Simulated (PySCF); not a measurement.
Geometry (Å), atoms numbered from 1 in this order:
```xyz
15

C     2.554    0.551   -0.202
C     1.692   -0.284   -0.760
C     0.705   -1.085    0.018
O    -0.638   -0.774   -0.385
C    -1.238    0.226    0.283
C    -2.616    0.489   -0.246
O    -0.736    0.819    1.198
H     2.565    0.710    0.872
H     3.271    1.108   -0.794
H     1.675   -0.419   -1.839
H     0.815   -0.907    1.088
H     0.813   -2.151   -0.190
H    -3.340    0.242    0.533
H    -2.829   -0.093   -1.140
H    -2.712    1.554   -0.456
```

Geometry: PBE0-D3(BJ)/def2-TZVP; GIAO shifts from PySCF 2.14.0 with density-fitted response routines, gas phase, non-relativistic, averaged over equivalent atoms.

At PBE0/pcSseg-2 (364 basis functions, 53 s wall time on 1 thread of an Arm Neoverse V2, shared host):
```
      atoms  δ (ppm)
         C5    179.8
         C2    145.4
         C1    133.8
         C3     69.1
         C6     22.0
         O7    423.9
         O4    224.9
        H10     6.18
         H8     5.85
         H9     5.67
    H11/H12     4.67
H13/H14/H15     1.93
```

Scale: 13C (σ = 186.03 ppm), 1H (σ = 31.52 ppm) against TMS; H2O for 17O (σ = 329.54 ppm) (reference shieldings calculated alike).

Question: Estimate the result of repeating the calculation with wB97X-D/pcSseg-2.

Answer: 
| atoms | δ at wB97X-D/pcSseg-2 | change |
| --- | --- | --- |
| C5 | 181.5 | +1.7 |
| C2 | 146.2 | +0.8 |
| C1 | 134.9 | +1.1 |
| C3 | 69.0 | -0.1 |
| C6 | 22.8 | +0.8 |
| O7 | 422.9 | -1.0 |
| O4 | 218.5 | -6.4 |
| H10 | 6.16 | -0.02 |
| H8 | 5.88 | +0.03 |
| H9 | 5.68 | +0.01 |
| H11/H12 | 4.64 | -0.03 |
| H13/H14/H15 | 1.94 | +0.01 |

Chemical shifts δ = σref − σ; 13C (σ = 186.29 ppm), 1H (σ = 31.63 ppm) vs TMS; H2O for 17O (σ = 328.24 ppm), all at this level.

The largest change is at O4 (ester alkoxy oxygen). Cost: 364 basis functions, 65 s wall time on 1 thread of an Arm Neoverse V2, shared host. The order of the carbon signals is the same at both levels.

Unscaled 17O shifts of doubly bonded oxygen tend to come out too high, by tens of ppm or more. Experimental scales use liquid or dissolved standards, which lie at an offset from isolated H2O (liquid H2O: subtract about 36 ppm).
